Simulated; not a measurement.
Results of a calculation; reference values are marked as such.
Exchange-correlation energy per electron (eV) across the periodic table, ions of charge +1 in their NIST ground configurations, period by period with the f blocks last; some elements are not shown. Code: a radial shooting solver on a logarithmic mesh with Libxc functionals. Model: scalar-relativistic Kohn-Sham, BLYP, spin-polarised, spherical densities, finite nucleus; open shells are filled with parallel spins first (spin-orbit coupling, left out, can overturn this in heavy ions); Fermi nuclear charge, rms radius of each element as measured or else 0.836 A^(1/3) + 0.57 fm.

Li -22.93  Be -23.19  B -24.42  C -26.32  N -28.73  O -31.47  F -33.63  Ne -36.13
Mg -40.33  Al -41.74  Si -43.12  P -44.59  S -46.14  Cl -47.54  Ar -49.03
K -50.60  Ca -51.67  Sc -53.06  Ti -54.53  V -56.35  Cr -57.97  Mn -59.33  Fe -60.81  Co -62.53  Ni -64.15  Cu -65.82  Zn -67.26  Ga -68.64  Ge -69.95  As -71.26  Se -72.58  Br -73.82  Kr -75.08
Rb -76.36  Sr -77.42  Zr -79.74  Nb -81.06  Mo -82.30  Tc -83.43  Ru -84.69  Rh -85.91  Pd -87.16  Ag -88.42  Cd -89.56  In -90.67  Sn -91.74  Sb -92.81  Te -93.89  I -94.93  Xe -95.98
Cs -97.04  Ba -97.98  Lu -116.9  Hf -118.1  Ta -119.4  W -120.6  Re -121.8  Os -123.0  Ir -124.2  Pt -125.4  Au -126.6  Hg -127.8  Tl -128.9  Pb -130.1  Bi -131.2  Po -132.3  At -133.4  Rn -134.5
Fr -135.7  Ra -136.7  Lr -155.6  Rf -156.9  Db -158.2  Sg -159.5  Bh -160.8  Hs -162.2
La -99.03  Ce -100.2  Pr -101.5  Nd -102.8  Pm -104.1  Sm -105.4  Eu -106.7  Gd -107.8  Tb -109.2  Dy -110.4  Ho -111.7  Er -113.0  Tm -114.4  Yb -115.7
Ac -137.8  Th -138.9  Pa -140.1  U -141.3  Np -142.6  Pu -143.9  Am -145.2  Cm -146.4  Bk -147.7  Cf -149.0  Es -150.3  Fm -151.6  Md -153.0  No -154.3

Timing: 104 timed runs behind this needed 0.17 to 5.2 s of wall time each (median 0.32 s), on one thread (processor not recorded).
